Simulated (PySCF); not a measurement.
## Electronic absorption of C4H8O4Si

Species: C₄H₈O₄Si.
SMILES: `COC(=O)[SiH2]OC(C)=O`

Method used: TDDFT CAM-B3LYP/def2-SVPD, vertical, gas phase, core orbitals frozen in the response in PySCF. Geometry: PBE0-D3(BJ)/def2-SVP, one conformer, isolated molecule. Torsions of this conformer, `[CH3:1][O:2][C:3](=[O:4])[SiH2:5][O:6][C:7]([CH3:8])=[O:9]`: C1–O2–C3–O4 0°, O2–C3–Si5–O6 5°, C3–Si5–O6–C7 180°, Si5–O6–C7–C8 179°.

List the vertical singlet excitations with oscillator strengths and describe the spectrum.

| state | E (eV) | E (kJ/mol) | λ (nm) | f | main configurations (H = HOMO, L = LUMO) |
| --- | --- | --- | --- | --- | --- |
| S1 | 5.20 | 502 | 238.2 | 0.0040 | H→L (87%) |
| S2 | 5.88 | 567 | 210.8 | 0.0006 | H-1→L+2 (78%), H-1→L (15%) |
| S3 | 7.28 | 702 | 170.4 | 0.020 | H→L+1 (41%), H-2→L (29%), H→L+5 (17%) |
| S4 | 7.65 | 738 | 162.1 | 0.014 | H→L+3 (75%) |
| S5 | 7.76 | 749 | 159.7 | 0.023 | H-1→L+1 (55%), H-1→L (11%), H-4→L (11%) |
| S6 | 7.81 | 753 | 158.8 | 0.010 | H-4→L (49%), H-1→L+1 (16%) |
| S7 | 7.89 | 761 | 157.2 | 0.076 | H-2→L (53%), H→L+1 (26%) |
| S8 | 8.08 | 780 | 153.4 | 0.034 | H-3→L (60%), H-3→L+2 (13%), H-1→L+1 (9%) |
| S9 | 8.13 | 785 | 152.4 | 0.0001 | H-1→L (64%), H-1→L+2 (14%), H-4→L (14%) |
| S10 | 8.21 | 792 | 151.0 | 0.0005 | H→L+2 (76%) |

Triplets (Tamm–Dancoff): T1 4.53 eV, H→L (87%), H→L+2 (8%); T2 5.37 eV, H-1→L+2 (78%), H-1→L (14%); T3 5.65 eV, H-2→L (76%); T4 6.24 eV, H-3→L+2 (44%), H-5→L+2 (26%), H-3→L (9%).

The lowest singlet lies at 5.20 eV (238 nm, ultraviolet) and is very weak; its leading configuration is HOMO→LUMO (87%). The most intense listed level is S7 at 7.89 eV (157 nm, f = 0.076), 2.68 eV above S1. Löwdin shares by element: HOMO oxygen 65% or more, carbon 16% or more, silicon 10%; LUMO oxygen 36% or more, carbon 30% or more, silicon 15% (atoms not listed hold the other 19%). Orbital energies (eV): HOMO-3 -10.89, HOMO-2 -10.55, HOMO-1 -9.96, HOMO -9.48, LUMO 0.37, LUMO+1 0.86, LUMO+2 1.02. The oscillator strengths of these states sum to 0.182; summed over the whole spectrum of an exact calculation they would give the number of electrons, 78 (Thomas–Reiche–Kuhn). The listed states span 3.00 eV, and the widest gap between neighbours is 1.39 eV (S2 to S3). All these states lie below the vertical ionisation energy of 10.28 eV (ΔSCF). The window holds the lowest 10 singlets.

The TDDFT CAM-B3LYP/def2-SVPD run behind this (17 atoms in its input) needed 5.6 min (wall time) on one thread of Arm Neoverse V2, with a peak memory of 1.5 GiB. The host was shared with other jobs, which can slow a run.
